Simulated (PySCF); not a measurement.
Isomers of C4H11NSSi.

All values: PBE0/pcSseg-1 (PySCF) at GFN2-xTB geometries, gas phase, one conformer each.

(1) Rank by the lowest Hirshfeld charge on any atom, lowest value first.
A. `[H]/[N:3]=[C:2](/[CH3:1])[CH2:4][CH2:5][S:6][SiH3:7]` with C1–C2–C4–C5 87°, C2–C4–C5–S6 173°, C4–C5–S6–Si7 68°
B. `[CH3:1]/[CH:2]=[CH:3]\[Si@H:4]([SH:5])[NH:6][CH3:7]` with C2–C3–Si4–S5 -167°, C3–Si4–S5–H 180°, C3–Si4–N6–C7 -66°
C. `[SH:1][SiH2:2][N:3]1[CH2:4][CH2:5][CH2:6][CH2:7]1` with H–S1–Si2–N3 48°, S1–Si2–N3–C4 45°, Si2–N3–C4–C5 104°, N3–C4–C5–C6 23°, C4–C5–C6–C7 2°, C5–C6–C7–N3 -26°

(2) Rank by the highest Hirshfeld charge on any atom, lowest value first.
A. `[CH3:1][S:2][Si@@H:3]1[CH2:4][CH2:5][CH2:6][NH:7]1` with C1–S2–Si3–C4 -84°, S2–Si3–C4–C5 -143°, Si3–C4–C5–C6 41°, C4–C5–C6–N7 -40°, C5–C6–N7–Si3 20°
B. `[SH:1][SiH2:2][N:3]1[CH2:4][CH2:5][CH2:6][CH2:7]1` with H–S1–Si2–N3 48°, S1–Si2–N3–C4 45°, Si2–N3–C4–C5 104°, N3–C4–C5–C6 23°, C4–C5–C6–C7 2°, C5–C6–C7–N3 -26°
C. `[CH3:1][NH:2][Si@@H:3]1[CH2:4][C@H:5]([CH3:6])[S:7]1` with C1–N2–Si3–C4 -95°, N2–Si3–C4–C5 -117°, Si3–C4–C5–C6 130°, C4–C5–S7–Si3 -8°, N2–Si3–S7–C5 122°
D. `[H]/[N:3]=[C:2](/[CH3:1])[CH2:4][CH2:5][S:6][SiH3:7]` with C1–C2–C4–C5 87°, C2–C4–C5–S6 173°, C4–C5–S6–Si7 68°

(3) Rank by dipole moment, highest first.
A. `[H]/[N:3]=[C:2](/[CH3:1])[CH2:4][CH2:5][S:6][SiH3:7]` with C1–C2–C4–C5 87°, C2–C4–C5–S6 173°, C4–C5–S6–Si7 68°
B. `[CH3:1]/[CH:2]=[CH:3]\[Si@H:4]([SH:5])[NH:6][CH3:7]` with C2–C3–Si4–S5 -167°, C3–Si4–S5–H 180°, C3–Si4–N6–C7 -66°
C. `[CH3:1][S:2][Si@@H:3]1[CH2:4][CH2:5][CH2:6][NH:7]1` with C1–S2–Si3–C4 -84°, S2–Si3–C4–C5 -143°, Si3–C4–C5–C6 41°, C4–C5–C6–N7 -40°, C5–C6–N7–Si3 20°
D. `[CH2:1]=[CH:2][CH2:3][N:4]([CH3:5])[SiH2:6][SH:7]` with C1–C2–C3–N4 -119°, C2–C3–N4–C5 -84°, C3–N4–Si6–S7 -23°, N4–Si6–S7–H -54°
E. `[CH2:1]=[C:2]([CH3:3])[S:4][SiH2:5][NH:6][CH3:7]` with C1–C2–S4–Si5 0°, C2–S4–Si5–N6 -63°, S4–Si5–N6–C7 -178°

Answers

(1) B (-0.251 e), A (-0.241 e), C (-0.182 e).

(2) D (+0.294 e), B (+0.340 e), A (+0.351 e), C (+0.371 e).

(3) B (2.90 D), D (2.44 D), A (2.15 D), E (1.95 D), C (1.26 D).

All values together:

```
               SMILES  μ (D)  HOMO (eV)  LUMO (eV)  lowest IAO charge (e)  highest IAO charge (e)  lowest Hirshfeld charge (e)  highest Hirshfeld charge (e)
      CS[Si@@H]1CCCN1   1.26      -6.51       0.46             -0.685 (N)             +0.942 (Si)                   -0.246 (N)                   +0.351 (Si)
CN[Si@@H]1C[C@H](C)S1   2.45      -6.55       0.28             -0.679 (N)             +0.969 (Si)                   -0.246 (N)                   +0.371 (Si)
       S[SiH2]N1CCCC1   2.51      -6.71       0.49             -0.524 (N)             +0.816 (Si)                   -0.182 (N)                   +0.340 (Si)
      C=CCN(C)[SiH2]S   2.44      -6.54      -0.01             -0.522 (N)             +0.826 (Si)                   -0.175 (N)                   +0.343 (Si)
 [H]/N=C(/C)CCS[SiH3]   2.15      -6.94      -0.20             -0.453 (N)             +0.536 (Si)                   -0.241 (N)                   +0.294 (Si)
      C=C(C)S[SiH2]NC   1.95      -6.35       0.18             -0.685 (N)             +0.818 (Si)                   -0.240 (N)                   +0.345 (Si)
    C/C=C\[Si@H](S)NC   2.90      -6.75      -0.37             -0.683 (N)             +0.943 (Si)                   -0.251 (N)                   +0.354 (Si)
```

Conformers: `[CH3:1][S:2][Si@@H:3]1[CH2:4][CH2:5][CH2:6][NH:7]1` with C1–S2–Si3–C4 -84°, S2–Si3–C4–C5 -143°, Si3–C4–C5–C6 41°, C4–C5–C6–N7 -40°, C5–C6–N7–Si3 20°; `[CH3:1][NH:2][Si@@H:3]1[CH2:4][C@H:5]([CH3:6])[S:7]1` with C1–N2–Si3–C4 -95°, N2–Si3–C4–C5 -117°, Si3–C4–C5–C6 130°, C4–C5–S7–Si3 -8°, N2–Si3–S7–C5 122°; `[SH:1][SiH2:2][N:3]1[CH2:4][CH2:5][CH2:6][CH2:7]1` with H–S1–Si2–N3 48°, S1–Si2–N3–C4 45°, Si2–N3–C4–C5 104°, N3–C4–C5–C6 23°, C4–C5–C6–C7 2°, C5–C6–C7–N3 -26°; `[CH2:1]=[CH:2][CH2:3][N:4]([CH3:5])[SiH2:6][SH:7]` with C1–C2–C3–N4 -119°, C2–C3–N4–C5 -84°, C3–N4–Si6–S7 -23°, N4–Si6–S7–H -54°; `[H]/[N:3]=[C:2](/[CH3:1])[CH2:4][CH2:5][S:6][SiH3:7]` with C1–C2–C4–C5 87°, C2–C4–C5–S6 173°, C4–C5–S6–Si7 68°; `[CH2:1]=[C:2]([CH3:3])[S:4][SiH2:5][NH:6][CH3:7]` with C1–C2–S4–Si5 0°, C2–S4–Si5–N6 -63°, S4–Si5–N6–C7 -178°; `[CH3:1]/[CH:2]=[CH:3]\[Si@H:4]([SH:5])[NH:6][CH3:7]` with C2–C3–Si4–S5 -167°, C3–Si4–S5–H 180°, C3–Si4–N6–C7 -66°.

Run times: 7 timed runs behind this (PBE0/pcSseg-1 NMR shielding; inputs of 18 atoms) took 23 to 82 s of wall time each (median 44 s), on one thread of various Arm Neoverse and Intel Xeon processors (where recorded). Some hosts were shared with other jobs.
